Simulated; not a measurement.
All-electron atom: the mendelevium ion Md3+ in [Xe] 4f14 5d10 5f12 6s1.5 6p6 6d0.5 (fractional occupations, a model configuration).

Calculated with a radial shooting solver on a logarithmic mesh with Libxc functionals: Dirac Kohn-Sham, exchange-only PBE, spin-unpolarised, spherical densities, finite nucleus; open shells fill j = l - 1/2 first; Fermi nuclear charge, rms radius 5.89 fm (estimated from 0.836 A^(1/3) + 0.57 fm).

Energy parts (hartree):
| part | energy |
|---|---|
| total | -35801.8790 |
| kinetic | 46418.9818 |
| electron-nucleus | -94718.0728 |
| Hartree | 13061.6595 |
| exchange | -564.4476 |

Orbitals (lengths in bohr, moments of r in powers of bohr):
1s1/2: occ. 2; eigenvalue (hartree) -5357.966; <r^4> 1.173e-07
2s1/2: occ. 2; eigenvalue (hartree) -1038.995; <r^4> 0.00001510
2p1/2: occ. 2; eigenvalue (hartree) -1006.916; <r^4> 8.324e-06
2p3/2: occ. 4; eigenvalue (hartree) -780.5961; <r^4> 0.00001881
3s1/2: occ. 2; eigenvalue (hartree) -270.6067; <r^4> 0.0005366
3p1/2: occ. 2; eigenvalue (hartree) -255.5332; <r^4> 0.0004450
3p3/2: occ. 4; eigenvalue (hartree) -202.1284; <r^4> 0.0008031
3d3/2: occ. 4; eigenvalue (hartree) -178.3998; <r^4> 0.0004956
3d5/2: occ. 6; eigenvalue (hartree) -168.2190; <r^4> 0.0005823
4s1/2: occ. 2; eigenvalue (hartree) -73.29594; <r^4> 0.01041
4p1/2: occ. 2; eigenvalue (hartree) -66.22599; <r^4> 0.01031
4p3/2: occ. 4; eigenvalue (hartree) -51.66351; <r^4> 0.01736
4d3/2: occ. 4; eigenvalue (hartree) -40.50818; <r^4> 0.01726
4d5/2: occ. 6; eigenvalue (hartree) -37.93787; <r^4> 0.01977
4f5/2: occ. 6; eigenvalue (hartree) -23.23603; <r^4> 0.01815
4f7/2: occ. 8; eigenvalue (hartree) -22.51773; <r^4> 0.01936
5s1/2: occ. 2; eigenvalue (hartree) -17.75587; <r^4> 0.1678
5p1/2: occ. 2; eigenvalue (hartree) -14.80785; <r^4> 0.1924
5p3/2: occ. 4; eigenvalue (hartree) -11.00014; <r^4> 0.3285
5d3/2: occ. 4; eigenvalue (hartree) -6.68291; <r^4> 0.4986
5d5/2: occ. 6; eigenvalue (hartree) -6.12042; <r^4> 0.5823
5f5/2: occ. 6; eigenvalue (hartree) -1.36911; <r^4> 3.084
5f7/2: occ. 6; eigenvalue (hartree) -1.28489; <r^4> 3.558
6s1/2: occ. 1.5; eigenvalue (hartree) -3.36180; <r^4> 3.906
6p1/2: occ. 2; eigenvalue (hartree) -2.46145; <r^4> 6.038
6p3/2: occ. 4; eigenvalue (hartree) -1.84205; <r^4> 12.16
6d3/2: occ. 0.5; eigenvalue (hartree) -0.89124; <r^4> 53.52
6d5/2: occ. 0; eigenvalue (hartree) -0.84842; <r^4> 63.98
7s1/2: occ. 0; eigenvalue (hartree) -0.91754; <r^4> 125.2
7p1/2: occ. 0; eigenvalue (hartree) -0.71995; <r^4> 219.8
7p3/2: occ. 0; eigenvalue (hartree) -0.62519; <r^4> 355.2

The highest occupied level is 6d3/2 at -24.252 eV. The configuration is held as typed, so some empty levels lie below it. The density falls to 0.001 e/bohr^3 at r = 3.46 bohr. The electron density at the nucleus is 1.328e+07 e/bohr^3. Summed over all electrons, <r^2> = 49.32 bohr^2, which gives a Langevin (diamagnetic) susceptibility term of -39.1 x 10^-6 cm^3/mol.

Timing: the calculation behind this took 0.36 s of wall time on one thread (processor not recorded).
